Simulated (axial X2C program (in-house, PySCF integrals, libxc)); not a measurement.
## Ω levels of DbF⁺ from open-shell CI on d2 s1 p(π)0

Computed with an axial X2C code built on PySCF integrals: two-component X2C with atomic mean-field Coulomb terms (Gaunt term off), basis Db dyall-v3z, F dyall-v3z (cores contracted in-house). Orbitals come from Hartree–Fock averaged over the configuration Db d2 s1 p(π)0; CI then distributes these electrons over the d, s, p(π) shells of Db.

R = 1.906 Å (near the minimum of the configuration average).

Lowest levels of this model:

```json
{"Ω": "3/2", "energy (cm⁻¹)": "0", "g∥": "2.16", "configuration": "85% d1 s2 + 9% d2 s1"}
{"Ω": "1/2", "energy (cm⁻¹)": "3711", "g∥": "0.34", "configuration": "66% d1 s2 + 24% d2 s1"}
{"Ω": "3/2", "energy (cm⁻¹)": "6860", "g∥": "0.33", "configuration": "95% d2 s1"}
{"Ω": "5/2", "energy (cm⁻¹)": "7318", "g∥": "5.93", "configuration": "79% d1 s2 + 15% d2 s1"}
{"Ω": "1/2", "energy (cm⁻¹)": "8055", "g∥": "1.85", "configuration": "91% d2 s1 + 8% d1 s2"}
{"Ω": "3/2", "energy (cm⁻¹)": "9793", "g∥": "4.19", "configuration": "60% d2 s1 + 35% d1 s2"}
{"Ω": "5/2", "energy (cm⁻¹)": "10554", "g∥": "4.36", "configuration": "92% d2 s1 + 6% d1 s2"}
{"Ω": "3/2", "energy (cm⁻¹)": "10748", "g∥": "5.32", "configuration": "78% d2 s1 + 20% d1 s2"}
{"Ω": "1/2", "energy (cm⁻¹)": "13523", "g∥": "0.04", "configuration": "87% d2 s1 + 10% d1 s2"}
{"Ω": "7/2", "energy (cm⁻¹)": "14655", "g∥": "8.09", "configuration": "99% d2 s1"}
{"Ω": "5/2", "energy (cm⁻¹)": "16029", "g∥": "7.64", "configuration": "99% d2 s1"}
{"Ω": "1/2", "energy (cm⁻¹)": "16422", "g∥": "3.25", "configuration": "94% d2 s1"}
{"Ω": "9/2", "energy (cm⁻¹)": "17918", "g∥": "11.56", "configuration": "98% d2 s1"}
{"Ω": "5/2", "energy (cm⁻¹)": "22639", "g∥": "4.86", "configuration": "93% d2 s1"}
{"Ω": "7/2", "energy (cm⁻¹)": "22958", "g∥": "6.75", "configuration": "94% d2 s1"}
{"Ω": "9/2", "energy (cm⁻¹)": "24920", "g∥": "10.43", "configuration": "95% d2 s1"}
{"Ω": "7/2", "energy (cm⁻¹)": "25048", "g∥": "8.43", "configuration": "94% d2 s1"}
```

g∥ is the magnitude of 2⟨Lz + ge Sz⟩ for the +Ω component.

(1) From Ω and g∥ of the lowest level, whose 2⟨Lz + ge Sz⟩ is positive, find ⟨Sz⟩ and ⟨Lz⟩ (ge = 2.0023).

Occupations of the active spinors in the lowest level by ω, shell by shell in order of energy: -5/2: 0.02; -3/2: 0.00 0.00 0.00; -1/2: 0.03 0.01 0.93 0.01; 1/2: 0.08 0.02 0.86 0.01; 3/2: 0.97 0.03 0.01; 5/2: 0.02. The leading determinant has weight 0.84 among 82.

This point took 1.6 s on 1 thread of Arm Neoverse V2, on a shared host.

Dynamic correlation is missing, so gaps between terms are too wide and other configurations may lie lower; the lowest level listed is that of this model, not necessarily the ground state. The lowest levels belong to d1 s2, not to the averaged configuration, so orbitals and distance suit them less well. For d shells the ligand-field splittings (σ, π, δ) and their order can be off by a thousand cm⁻¹ or more. At most 4 roots were kept for each Ω > 0 (twice that for Ω = 0) within 3.2 eV of the lowest, so higher up levels can be missing between those listed; levels with Ω > 0 are doubly degenerate and listed once, Ω = 0 levels singly. Some active spinors are only partly of the character that their shell is named for, so the shell names and counts are nominal. States that fill the shells left empty in the average are placed too high.

Answers

(1) Ω = ⟨Lz⟩ + ⟨Sz⟩ = 3/2 and ⟨Lz⟩ + ge⟨Sz⟩ = 1.080, so ⟨Sz⟩ = -0.42 and ⟨Lz⟩ = 1.92.
